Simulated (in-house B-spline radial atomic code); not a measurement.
Inner levels of tennessine as electrons are removed. A shift is the extra binding of the orbital against the neutral atom ([Rn] 5f14 6d10 7s2 7p5). The density at the nucleus is averaged over the nuclear charge. Computed with a B-spline radial code for spherical atoms: Dirac-Hartree-Fock, average of the configuration, finite nuclei.

For ions that NIST doesn't list, the configuration is carried over from the isoelectronic series.

```json
{"ion": "Ts41+", "configuration": "[Xe] 4f14 5d8", "shift of 2p3/2 (eV)": "1402.49", "shift of 3p1/2 (eV)": "1392.89", "shift of 3d5/2 (eV)": "1387.95", "radius of 2p3/2 (bohr)": "0.04239", "radius of 3p1/2 (bohr)": "0.090332", "radius of 3d5/2 (bohr)": "0.10514", "Σ<r²> (bohr²)": "6.178", "change of density at nucleus (bohr⁻³)": "-30254.2"}
{"ion": "Ts42+", "configuration": "[Xe] 4f14 5d7", "shift of 2p3/2 (eV)": "1465.79", "shift of 3p1/2 (eV)": "1453.89", "shift of 3d5/2 (eV)": "1448.28", "radius of 2p3/2 (bohr)": "0.042388", "radius of 3p1/2 (bohr)": "0.090321", "radius of 3d5/2 (bohr)": "0.10512", "Σ<r²> (bohr²)": "5.8692", "change of density at nucleus (bohr⁻³)": "-26998.7"}
{"ion": "Ts43+", "configuration": "[Xe] 4f14 5d6", "shift of 2p3/2 (eV)": "1529.83", "shift of 3p1/2 (eV)": "1515.57", "shift of 3d5/2 (eV)": "1509.26", "radius of 2p3/2 (bohr)": "0.042386", "radius of 3p1/2 (bohr)": "0.09031", "radius of 3d5/2 (bohr)": "0.1051", "Σ<r²> (bohr²)": "5.5665", "change of density at nucleus (bohr⁻³)": "-23674.6"}
{"ion": "Ts44+", "configuration": "[Xe] 4f14 5d5", "shift of 2p3/2 (eV)": "1594.61", "shift of 3p1/2 (eV)": "1577.91", "shift of 3d5/2 (eV)": "1570.89", "radius of 2p3/2 (bohr)": "0.042384", "radius of 3p1/2 (bohr)": "0.090298", "radius of 3d5/2 (bohr)": "0.10508", "Σ<r²> (bohr²)": "5.2698", "change of density at nucleus (bohr⁻³)": "-20279.9"}
{"ion": "Ts45+", "configuration": "[Xe] 4f14 5d4", "shift of 2p3/2 (eV)": "1660.13", "shift of 3p1/2 (eV)": "1640.92", "shift of 3d5/2 (eV)": "1633.17", "radius of 2p3/2 (bohr)": "0.042383", "radius of 3p1/2 (bohr)": "0.090286", "radius of 3d5/2 (bohr)": "0.10505", "Σ<r²> (bohr²)": "4.9789", "change of density at nucleus (bohr⁻³)": "-16816.6"}
{"ion": "Ts46+", "configuration": "[Xe] 4f14 5d3", "shift of 2p3/2 (eV)": "1726.39", "shift of 3p1/2 (eV)": "1704.6", "shift of 3d5/2 (eV)": "1696.08", "radius of 2p3/2 (bohr)": "0.042381", "radius of 3p1/2 (bohr)": "0.090274", "radius of 3d5/2 (bohr)": "0.10503", "Σ<r²> (bohr²)": "4.6936", "change of density at nucleus (bohr⁻³)": "-13285.1"}
{"ion": "Ts47+", "configuration": "[Xe] 4f14 5d2", "shift of 2p3/2 (eV)": "?", "shift of 3p1/2 (eV)": "?", "shift of 3d5/2 (eV)": "?", "radius of 2p3/2 (bohr)": "?", "radius of 3p1/2 (bohr)": "?", "radius of 3d5/2 (bohr)": "?", "Σ<r²> (bohr²)": "?", "change of density at nucleus (bohr⁻³)": "?"}
{"ion": "Ts48+", "configuration": "[Xe] 4f14 5d1", "shift of 2p3/2 (eV)": "1861.11", "shift of 3p1/2 (eV)": "1833.93", "shift of 3d5/2 (eV)": "1823.85", "radius of 2p3/2 (bohr)": "0.042377", "radius of 3p1/2 (bohr)": "0.090248", "radius of 3d5/2 (bohr)": "0.10498", "Σ<r²> (bohr²)": "4.1392", "change of density at nucleus (bohr⁻³)": "-6012.6"}
{"ion": "Ts49+", "configuration": "[Xe] 4f14", "shift of 2p3/2 (eV)": "1929.58", "shift of 3p1/2 (eV)": "1899.59", "shift of 3d5/2 (eV)": "1888.68", "radius of 2p3/2 (bohr)": "0.042375", "radius of 3p1/2 (bohr)": "0.090235", "radius of 3d5/2 (bohr)": "0.10496", "Σ<r²> (bohr²)": "3.8699", "change of density at nucleus (bohr⁻³)": "-2273.9"}
{"ion": "Ts50+", "configuration": "[Kr] 4d10 4f14 5s2 5p5", "shift of 2p3/2 (eV)": "2003.07", "shift of 3p1/2 (eV)": "1969.21", "shift of 3d5/2 (eV)": "1957.81", "radius of 2p3/2 (bohr)": "0.042373", "radius of 3p1/2 (bohr)": "0.090226", "radius of 3d5/2 (bohr)": "0.10493", "Σ<r²> (bohr²)": "3.6385", "change of density at nucleus (bohr⁻³)": "-6165.9"}
{"ion": "Ts51+", "configuration": "[Kr] 4d10 4f14 5s2 5p4", "shift of 2p3/2 (eV)": "?", "shift of 3p1/2 (eV)": "?", "shift of 3d5/2 (eV)": "?", "radius of 2p3/2 (bohr)": "?", "radius of 3p1/2 (bohr)": "?", "radius of 3d5/2 (bohr)": "?", "Σ<r²> (bohr²)": "?", "change of density at nucleus (bohr⁻³)": "?"}
{"ion": "Ts52+", "configuration": "[Kr] 4d10 4f14 5s2 5p3", "shift of 2p3/2 (eV)": "2152", "shift of 3p1/2 (eV)": "2110.15", "shift of 3d5/2 (eV)": "2097.72", "radius of 2p3/2 (bohr)": "0.042367", "radius of 3p1/2 (bohr)": "0.090203", "radius of 3d5/2 (bohr)": "0.10487", "Σ<r²> (bohr²)": "3.1863", "change of density at nucleus (bohr⁻³)": "-14242.7"}
{"ion": "Ts53+", "configuration": "[Kr] 4d10 4f14 5s2 5p2", "shift of 2p3/2 (eV)": "2227.44", "shift of 3p1/2 (eV)": "2181.47", "shift of 3d5/2 (eV)": "2168.5", "radius of 2p3/2 (bohr)": "0.042364", "radius of 3p1/2 (bohr)": "0.090192", "radius of 3d5/2 (bohr)": "0.10484", "Σ<r²> (bohr²)": "2.9655", "change of density at nucleus (bohr⁻³)": "-18429.5"}
{"ion": "Ts54+", "configuration": "[Kr] 4d10 4f14 5s2 5p1", "shift of 2p3/2 (eV)": "2303.53", "shift of 3p1/2 (eV)": "2253.35", "shift of 3d5/2 (eV)": "2239.82", "radius of 2p3/2 (bohr)": "0.042362", "radius of 3p1/2 (bohr)": "0.09018", "radius of 3d5/2 (bohr)": "0.10481", "Σ<r²> (bohr²)": "2.748", "change of density at nucleus (bohr⁻³)": "-22717.5"}
{"ion": "Ts55+", "configuration": "[Kr] 4d10 4f14 5s2", "shift of 2p3/2 (eV)": "2380.26", "shift of 3p1/2 (eV)": "2325.79", "shift of 3d5/2 (eV)": "2311.7", "radius of 2p3/2 (bohr)": "0.042359", "radius of 3p1/2 (bohr)": "0.090167", "radius of 3d5/2 (bohr)": "0.10478", "Σ<r²> (bohr²)": "2.5338", "change of density at nucleus (bohr⁻³)": "-27106.9"}
{"ion": "Ts56+", "configuration": "[Kr] 4d10 4f14 5s1", "shift of 2p3/2 (eV)": "2462.96", "shift of 3p1/2 (eV)": "2404.33", "shift of 3d5/2 (eV)": "2389.31", "radius of 2p3/2 (bohr)": "0.042355", "radius of 3p1/2 (bohr)": "0.09015", "radius of 3d5/2 (bohr)": "0.10475", "Σ<r²> (bohr²)": "2.3584", "change of density at nucleus (bohr⁻³)": "-125073"}
{"ion": "Ts57+", "configuration": "[Kr] 4d10 4f14", "shift of 2p3/2 (eV)": "2546.31", "shift of 3p1/2 (eV)": "2483.44", "shift of 3d5/2 (eV)": "2467.47", "radius of 2p3/2 (bohr)": "0.042352", "radius of 3p1/2 (bohr)": "0.090133", "radius of 3d5/2 (bohr)": "0.10471", "Σ<r²> (bohr²)": "2.1853", "change of density at nucleus (bohr⁻³)": "-224884"}
{"ion": "Ts58+", "configuration": "[Kr] 4d10 4f13", "shift of 2p3/2 (eV)": "?", "shift of 3p1/2 (eV)": "?", "shift of 3d5/2 (eV)": "?", "radius of 2p3/2 (bohr)": "?", "radius of 3p1/2 (bohr)": "?", "radius of 3d5/2 (bohr)": "?", "Σ<r²> (bohr²)": "?", "change of density at nucleus (bohr⁻³)": "?"}
{"ion": "Ts59+", "configuration": "[Kr] 4d10 4f12", "shift of 2p3/2 (eV)": "2781.56", "shift of 3p1/2 (eV)": "2718.07", "shift of 3d5/2 (eV)": "2699.09", "radius of 2p3/2 (bohr)": "0.042354", "radius of 3p1/2 (bohr)": "0.090092", "radius of 3d5/2 (bohr)": "0.10457", "Σ<r²> (bohr²)": "2.0313", "change of density at nucleus (bohr⁻³)": "-215565"}
{"ion": "Ts60+", "configuration": "[Kr] 4d10 4f11", "shift of 2p3/2 (eV)": "2901.38", "shift of 3p1/2 (eV)": "2837.46", "shift of 3d5/2 (eV)": "2816.88", "radius of 2p3/2 (bohr)": "0.042355", "radius of 3p1/2 (bohr)": "0.09007", "radius of 3d5/2 (bohr)": "0.10449", "Σ<r²> (bohr²)": "1.9572", "change of density at nucleus (bohr⁻³)": "-210728"}
{"ion": "Ts61+", "configuration": "[Kr] 4d10 4f10", "shift of 2p3/2 (eV)": "3022.66", "shift of 3p1/2 (eV)": "2958.22", "shift of 3d5/2 (eV)": "2935.98", "radius of 2p3/2 (bohr)": "0.042356", "radius of 3p1/2 (bohr)": "0.090047", "radius of 3d5/2 (bohr)": "0.10441", "Σ<r²> (bohr²)": "1.8848", "change of density at nucleus (bohr⁻³)": "-205772"}
{"ion": "Ts62+", "configuration": "[Kr] 4d10 4f9", "shift of 2p3/2 (eV)": "3145.41", "shift of 3p1/2 (eV)": "3080.36", "shift of 3d5/2 (eV)": "3056.39", "radius of 2p3/2 (bohr)": "0.042357", "radius of 3p1/2 (bohr)": "0.090022", "radius of 3d5/2 (bohr)": "0.10433", "Σ<r²> (bohr²)": "1.8142", "change of density at nucleus (bohr⁻³)": "-200696"}
```

(1) Fill in the row of Ts47+.

(2) Fill in the row of Ts51+.

(3) Fill in the row of Ts58+.

Answers

(1) shift of 2p3/2 (eV): 1793.38; shift of 3p1/2 (eV): 1768.93; shift of 3d5/2 (eV): 1759.65; radius of 2p3/2 (bohr): 0.042379; radius of 3p1/2 (bohr): 0.090261; radius of 3d5/2 (bohr): 0.10501; Σ<r²> (bohr²): 4.4137; change of density at nucleus (bohr⁻³): -9682.9.

(2) shift of 2p3/2 (eV): 2077.21; shift of 3p1/2 (eV): 2039.4; shift of 3d5/2 (eV): 2027.49; radius of 2p3/2 (bohr): 0.04237; radius of 3p1/2 (bohr): 0.090215; radius of 3d5/2 (bohr): 0.1049; Σ<r²> (bohr²): 3.4106; change of density at nucleus (bohr⁻³): -10155.6.

(3) shift of 2p3/2 (eV): 2663.2; shift of 3p1/2 (eV): 2600.07; shift of 3d5/2 (eV): 2582.62; radius of 2p3/2 (bohr): 0.042353; radius of 3p1/2 (bohr): 0.090113; radius of 3d5/2 (bohr): 0.10464; Σ<r²> (bohr²): 2.1074; change of density at nucleus (bohr⁻³): -220284.

Run times: 23 timed runs behind this took 0.66 to 3.8 s of wall time each (median 0.93 s), on one thread (processor not recorded).
